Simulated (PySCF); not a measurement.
Electrostatic solvation of a mixed set.

Computed with PySCF at PBE0/pcSseg-1, non-relativistic, each on one gas-phase PBE0-D3(BJ)/def2-SVP geometry that isn't relaxed in the solvent. The solvent is an IEF-PCM continuum (cavity from Bondi-type radii × 1.2). Specific hydrogen bonds and non-electrostatic terms are outside this model.

Question: Order them by E(solvent) − E(gas) in tetrahydrofuran (ε = 7.426), most negative first (kcal/mol).
A. `[CH3:1][C:2]#[C:3][Si:4]1([N:5]([CH3:6])[CH3:7])[CH2:8][CH2:9]1` with C3–Si4–N5–C6 -81°
B. `[CH3:1][CH2:2][c:3]1[cH:4][c:5]([CH3:6])[n:7]([SiH3:8])[cH:9]1` with C1–C2–C3–C4 -68°
C. `[CH:1]#[C:2][C@@H:3]1[CH2:4][Si@@H:5]([NH2:6])[CH2:7][C@H:8]1[CH3:9]` with C4–Si5–N6–H -67° and 159°, C2–C3–C4–Si5 -166°, C3–C4–Si5–N6 -96°, C4–Si5–C7–C8 9°, Si5–C7–C8–C9 -160°
D. `[CH2:1]=[C:2]([SiH2:3]/[N:4]=[CH:5]/[CH3:6])[CH:7]1[CH2:8][CH2:9]1` with C1–C2–Si3–N4 2°, C2–Si3–N4–C5 -127°, C1–C2–C7–C8 152°

Answer: C (-5.0), D (-3.7), A (-3.5), B (-2.8).

```csv
SMILES,charge,ΔE (kcal/mol),polarisation term (kcal/mol),HOMO shift (eV),dipole gas (D),dipole solvent (D),atoms
C#C[C@@H]1C[Si@@H](N)C[C@H]1C,0,-5.0,-5.4,+0.03,1.71,2.17,22
C=C([SiH2]/N=C/C)C1CC1,0,-3.7,-4.2,-0.08,1.39,1.86,22
CC#C[Si]1(N(C)C)CC1,0,-3.5,-3.9,-0.04,1.72,2.15,22
CCc1cc(C)n([SiH3])c1,0,-2.8,-3.1,-0.09,1.27,1.63,22
```

The polarisation term is half the interaction of the solute with the induced surface charges.

Run times: 8 timed runs behind this (PBE0/pcSseg-1 NMR shielding; inputs of 22 atoms) needed 36 to 89 s of wall time each (median 65 s), on one thread of various Arm Neoverse processors. The hosts were shared with other jobs.
